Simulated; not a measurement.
Exchange energies: the exact (Fock) value of the Kohn-Sham orbitals and density-functional approximations, in hartree. Species: He [He]; Al3+ [Ne]; Si4+ [Ne]; Lr3+ [Rn] 5f14. All-electron calculation, non-relativistic Kohn-Sham, r2SCAN, spin-polarised, spherical densities, point nucleus; meta-GGA in the generalised Kohn-Sham scheme. Program: a radial shooting solver on a logarithmic mesh with Libxc functionals. Every spin shell is full or empty, so the densities are truly spherical. Functionals are evaluated on that one density, not self-consistently.

functional        He      Al3+      Si4+      Lr3+
exact       -1.02091  -17.4302  -19.1952  -519.429
LDA         -0.88097   -15.922   -17.543   -501.91
B88          -1.0227   -17.420   -19.173   -519.78
RPBE         -1.0288   -17.432   -19.183   -518.29
PW91         -1.0142   -17.384   -19.132   -519.68
PW86         -1.0306   -17.511   -19.266   -517.07
OPTX         -1.0231   -17.426   -19.187   -530.90
AM05        -0.91414   -16.139   -17.779   -502.73
SOGGA       -0.96291   -16.760   -18.453   -511.06
G96          -1.0258   -17.442   -19.201   -521.99
EV93         -1.0735   -17.698   -19.465   -516.56
APBE         -1.0277   -17.520   -19.279   -520.51
revTPSS      -1.0260   -17.370   -19.114   -514.92
SCAN         -1.0270   -17.487   -19.254   -519.44
r2SCAN       -1.0270   -17.451   -19.212   -518.29
MS2          -1.0290   -17.459   -19.214   -515.97

Cost: 4 timed runs behind this needed 0.08 to 0.29 s of wall time each, on one thread (processor not recorded).
